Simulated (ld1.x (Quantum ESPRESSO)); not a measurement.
iron (Fe) PAW: all-electron and pseudo phase curves

ld1.x (Quantum ESPRESSO) 7.5 input, shortened:

```
&input
   title='Fe', zed=26., rel=1, dft='PZ', iswitch=3,
   config='[Ar] 3d6 4s1.5 4p0'
 /
 &inputp
   pseudotype=3, lpaw=.true., tm=.true., lloc=-1, rcloc=2.00,
   nlcc=.false.,
   which_augfun='GAUSS', rmatch_augfun=0.85
 /
6
4S  1  0   1.50   0.00  2.10  2.50  0.0
4S  1  0   0.00   2.00  2.10  2.50  0.0
4P  2  1   0.00   0.00  2.55  3.20  0.0
4P  2  1   0.00   2.30  2.55  3.20  0.0
3D  3  2   6.00   0.00  0.75  0.95  0.0
3D  3  2   0.00   2.15  0.75  0.95  0.0
 &test
   configts(1)='3d6 4s1.5 4p0'
 /
```

The phase is arctan(r·u′/u) with u = r·R(r), unwrapped; energies in Ry, scanned from -3 to 5 Ry. A pole is an energy at which the radial function vanishes at the test radius. The pseudo phase is shifted by a multiple of π to meet the all-electron one at the reference energy, and phase errors are pseudo minus all-electron; the curves can meet again beyond the range given. Levels narrower than the energy grid can be missing from the lists of poles.

```csv
channel,radius (bohr),reference energy (Ry),"poles, all-electron","poles, pseudo",unbroken range about the reference energy with phases within 0.05 rad,phase error 1 Ry above the reference energy (rad)
s,3.48,-0.66,"-0.15, 3.92","-0.15, 3.84, 4.85",below 4.4,-0.000
p,3.48,-0.32,"0.53, 4.67","0.52, 4.33",below 4.7,-0.001
d,3.48,-0.87,"-0.84, 1.77","-0.84, 1.77",the whole range,+0.000
```

Phases in the p channel:

```
E (Ry)  all-electron  pseudo
 -3.00         1.387   1.387
 -2.52         1.366   1.365
 -2.04         1.334   1.334
 -1.56         1.282   1.281
 -1.08         1.171   1.170
 -0.60         0.741   0.741
 -0.12        -1.085  -1.086
  0.36        -1.514  -1.515
  0.84        -1.653  -1.654
  1.32        -1.770  -1.772
  1.80        -1.984  -1.986
  2.28        -2.971  -2.971
  2.76        -4.274  -4.279
  3.24        -4.525  -4.533
  3.72        -4.620  -4.633
  4.20        -4.674  -4.697
  4.68        -4.714  -4.758
```

Timing: the run behind this took 2.5 s (wall time) on one thread (processor not recorded).
